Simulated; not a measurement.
Values are calculated unless marked as measured or tabulated.
Species: U II. Configuration: [Rn] 5f3 7s2 (the NIST ground configuration). Level of theory: scalar-relativistic Kohn-Sham, PBE, spin-polarised, spherical densities, finite nucleus; open shells are filled with parallel spins first (spin-orbit coupling, left out, can overturn this in heavy ions); Fermi nuclear charge, rms radius 5.8571 fm (a radial shooting solver on a logarithmic mesh with Libxc functionals). Some entries of the table are withheld. Estimate them.

orbital  occ.  eigenvalue (eV)  <r> (bohr)
1s down     1        -115926.9     0.01366
1s up       1        -115926.9     0.01366
2s up       1        -21684.40     0.05733
2s down     1        -21684.40     0.05733
2p up       3        -18030.86     0.05340
2p down     3        -18030.85     0.05340
3s up       1        -5480.949      0.1479
3s down     1        -5480.691      0.1479
3p up       3        -4465.997      0.1521
3p down     3        -4465.728      0.1521
3d up       5        -3581.902      0.1383
3d down     5        -3581.695      0.1383
4s up       1        -1402.094      0.3203
4s down     1        -1401.924      0.3203
4p up       3        -1070.301      0.3449
4p down     3        -1070.161      0.3449
4d up       5        -735.2539      0.3580
4d down     5        -735.1017      0.3580
4f up       7        -380.1617      0.3546
4f down     7        -379.9150      0.3546
5s up       1        -317.4033      0.6679
5s down     1        -316.5362      0.6670
5p up       3        -215.0407      0.7520
5p down     3        -213.8594      0.7506
5d up       5        -106.9914      0.8844
5d down     5        -105.4581      0.8824
6s up       1         -55.9227       1.467
6s down     1         -54.2084       1.474
6p up       3         -31.1278       1.799
6p down     3         -29.7845       1.817
5f up       3         -11.3590       1.444
7s up       1              (1)       3.667
5f down     0          -9.7392       1.482
7s down     1              (2)       3.730
6d up       0              (3)         (4)
6d down     0              (5)         (6)
7p up       0          -5.8101       4.841
7p down     0          -5.6674       4.927

Answer. 
(1) 7s up eigenvalue (eV): -10.0354
(2) 7s down eigenvalue (eV): -9.7386
(3) 6d up eigenvalue (eV): -8.9806
(4) 6d up <r> (bohr): 2.839
(5) 6d down eigenvalue (eV): -8.3827
(6) 6d down <r> (bohr): 2.936

Time and hardware: the calculation behind this took 0.38 s on one thread (processor not recorded).
